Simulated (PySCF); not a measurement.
Choosing a molecule for a target property.

All species are isolated and taken at one optimised geometry, non-relativistic unless stated. Electronic properties by PySCF.

The conformers computed, where there is a choice (atom-mapped SMILES and torsion angles):
- `[N:1]#[C:2][CH2:3][SiH2:4][CH:5]([Cl:6])[Cl:7]`: C2–C3–Si4–C5 -57°, C3–Si4–C5–Cl6 178°
- `[CH2:1]=[C:2]1[C:3]([F:4])=[C:5]1[CH2:6][CH3:7]`: C3–C5–C6–C7 118°
- `[F:1][CH2:2][C@@H:3]([F:4])[C@H:5]([F:6])[CH2:7][F:8]`: F1–C2–C3–F4 -83°, C2–C3–C5–F6 171°, C3–C5–C7–F8 38°
- `[H]/[P:3]=[C:2](/[F:1])[c:4]1[cH:5][cH:6][cH:7][cH:8][cH:9]1`: F1–C2–C4–C5 15°
- `[CH3:1][C:2]([CH3:3])([CH3:4])[CH:5]([F:6])[F:7]`: C1–C2–C5–F6 59°
- `[F:1][CH2:2][CH2:3][C@@H:4]([F:5])[CH:6]([F:7])[F:8]`: F1–C2–C3–C4 -71°, C2–C3–C4–F5 -54°, C3–C4–C6–F7 169°

Question: Wanted: dipole moment above 3 D (CAM-B3LYP/def2-SVPD) and static isotropic polarisability above 70 au (CAM-B3LYP/def2-SVPD), at GFN2-xTB geometries. Which candidate meets both?
A. `ClC(Cl)[SiH2]CC#N`
B. `[H]/P=C(/F)c1ccccc1`
C. `C1[SiH2]N[SiH2][SiH2]1`
D. `CC(C)(C)C(F)F`
E. `C=C1C(F)=C1CC`
F. `FC[C@@H](F)[C@H](F)CF`

Answer: A. Computed values:
| species | dipole moment | static isotropic polarisability |
| --- | --- | --- |
| C1[SiH2]N[SiH2][SiH2]1 | 0.40 D | 96.0 au |
| FC[C@@H](F)[C@H](F)CF | 1.84 D | 52.1 au |
| CC(C)(C)C(F)F | 2.29 D | 62.8 au |
| C=C1C(F)=C1CC | 2.49 D | 72.1 au |
| [H]/P=C(/F)c1ccccc1 | 2.76 D | 113.8 au |
| ClC(Cl)[SiH2]CC#N | 3.54 D | 91.2 au |

Question: Wanted: smallest rotational constant between 1.3 GHz and 1.4 GHz (GFN2-xTB) and lowest triplet excitation (Tamm–Dancoff) below 7 eV (TDA CAM-B3LYP/def2-SVPD), at GFN2-xTB geometries. Which candidate meets both?
A. `C=C1C(F)=C1CC`
B. `N#CC[SiH2]C(Cl)Cl`
C. `N#Cc1cc[n+]([O-])cc1`
D. `C1[SiH2]N[SiH2][SiH2]1`
E. `FC(C(C)(C)C)F`
F. `[H]/P=C(/F)C1=CC=CC=C1`
G. `FC[C@@H](F)[C@H](F)CF`

Answer: A. Computed values:
| species | smallest rotational constant | lowest triplet excitation (Tamm–Dancoff) |
| --- | --- | --- |
| [H]/P=C(/F)C1=CC=CC=C1 | 0.710 GHz | 2.14 eV |
| N#CC[SiH2]C(Cl)Cl | 0.773 GHz | 5.93 eV |
| N#Cc1cc[n+]([O-])cc1 | 0.882 GHz | 2.35 eV |
| FC[C@@H](F)[C@H](F)CF | 1.221 GHz | 9.06 eV |
| C=C1C(F)=C1CC | 1.323 GHz | 3.97 eV |
| C1[SiH2]N[SiH2][SiH2]1 | 1.437 GHz | 5.68 eV |
| FC(C(C)(C)C)F | 1.916 GHz | 8.73 eV |

Question: Wanted: electronic spatial extent ⟨r²⟩ about the centre of nuclear charge above 1500 bohr² (CAM-B3LYP/def2-SVPD) and HOMO–LUMO gap below 11 eV (CAM-B3LYP/def2-SVPD), at GFN2-xTB geometries. Which candidate meets both?
A. `C=C1C(F)=C1CC`
B. `N#Cc1cc[n+]([O-])cc1`
C. `FCC[C@@H](F)C(F)F`
D. `CC(C)(C)C(F)F`
E. `N#CC[SiH2]C(Cl)Cl`
F. `FC[C@@H](F)[C@H](F)CF`
G. `[H]/P=C(/F)c1ccccc1`

Answer: E. Computed values:
```
              species  electronic spatial extent ⟨r²⟩ about the centre of nuclear charge  HOMO–LUMO gap
        CC(C)(C)C(F)F                                                          760 bohr²       11.83 eV
        C=C1C(F)=C1CC                                                          899 bohr²        8.16 eV
FC[C@@H](F)[C@H](F)CF                                                          948 bohr²       12.33 eV
    FCC[C@@H](F)C(F)F                                                          968 bohr²       12.19 eV
 N#Cc1cc[n+]([O-])cc1                                                         1197 bohr²        6.78 eV
  [H]/P=C(/F)c1ccccc1                                                         1489 bohr²        6.54 eV
    N#CC[SiH2]C(Cl)Cl                                                         1510 bohr²       10.30 eV
```

Question: Wanted: HOMO energy between -9 eV and -8 eV (CAM-B3LYP/def2-SVPD) and lowest singlet excitation below 9.1 eV (TDDFT CAM-B3LYP/def2-SVPD), at GFN2-xTB geometries. Which candidate meets both?
A. `FCC[C@@H](F)C(F)F`
B. `C=C1C(F)=C1CC`
C. `C1[SiH2]N[SiH2][SiH2]1`
D. `[H]/P=C(/F)c1ccccc1`
E. `N#CC[SiH2]C(Cl)Cl`
F. `CC(C)(C)C(F)F`
G. `C([C@H]([C@@H](CF)F)F)F`

Answer: C. Computed values:
```
                species  HOMO energy  lowest singlet excitation
C([C@H]([C@@H](CF)F)F)F    -11.13 eV                    9.33 eV
      FCC[C@@H](F)C(F)F    -11.02 eV                    9.20 eV
          CC(C)(C)C(F)F    -10.60 eV                    8.98 eV
      N#CC[SiH2]C(Cl)Cl     -9.85 eV                    6.55 eV
 C1[SiH2]N[SiH2][SiH2]1     -8.55 eV                    5.95 eV
    [H]/P=C(/F)c1ccccc1     -7.81 eV                    4.15 eV
          C=C1C(F)=C1CC     -7.34 eV                    5.25 eV
```

Time and hardware: 8 timed runs behind this (TDDFT CAM-B3LYP/def2-SVPD; inputs of 12 to 17 atoms) took 30 s to 1.8 min of wall time each (median 54 s), on one thread of various Arm Neoverse and Intel Xeon processors (where recorded). Some hosts were shared, so the times are rough.
